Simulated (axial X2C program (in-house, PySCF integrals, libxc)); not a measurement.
## Spin–orbit effects down a group: molecules with F, MP2

Calculated with an axial X2C code built on PySCF integrals, spin-free (one-electron X2C) or two-component (2c: spin–orbit coupling with atomic mean-field Coulomb and Gaunt terms, which also bring small scalar terms), in Dyall basis sets with cores contracted in-house; open shells are unrestricted.

Basis sets: At dyall-cv3z, Br dyall-cv3z, F dyall-av3z, F dyall-v3z, I dyall-v3z, Ts dyall-cv3z. Frozen shells (counts by l): BrF Br 3s2p1d, F 1s, 14 electrons correlated; IF I 4s3p2d, F 1s, 14 electrons correlated; AtF At 5s4p2d1f, F 1s, 24 electrons correlated; TsF Ts 6s5p3d2f, F 1s, 24 electrons correlated. Where the outer core of a metal is frozen, bonds come out longer and ionisation energies lower. Frozen cores can differ along the series, which adds to the trend.

| molecule | spin-free state | Re (Å) | ωe (cm⁻¹) | De (eV) | 2c state | Re 2c (Å) | ωe 2c (cm⁻¹) | De 2c (eV) |
| --- | --- | --- | --- | --- | --- | --- | --- | --- |
| BrF | M_S = 0, Λ = 0 | 1.763 | 684.8 | 2.90 | Ω = 0 | 1.765 | 680.5 | 2.76 |
| IF | M_S = 0, Λ = 0 | 1.924 | 628.4 | 3.00 | Ω = 0 | 1.932 | 613.1 | 2.78 |
| AtF | M_S = 0, Λ = 0 | 1.998 | 589.8 | 3.14 | Ω = 0 | 2.047 | 530.7 | 2.87 |
| TsF | M_S = 0, Λ = 0 | 2.099 | 566.9 | 3.18 | Ω = 0 | 2.213 | 476.9 | 3.41 |

Each entry is the lowest single determinant of a limited PBE0 search at one distance. De goes to single-determinant-based atoms at the same level (for ions the charge split of lowest energy) and is withheld (n/a) where an atom does not fit its ground term or J level. Main or longest-lived isotopes.

Time and hardware: 8 timed runs behind this (inputs of 2 atoms) took 2.7 to 19 s of wall time each (median 7.4 s), on 1 to 2 threads of various Arm Neoverse and Intel Xeon processors. The hosts were shared with other jobs.
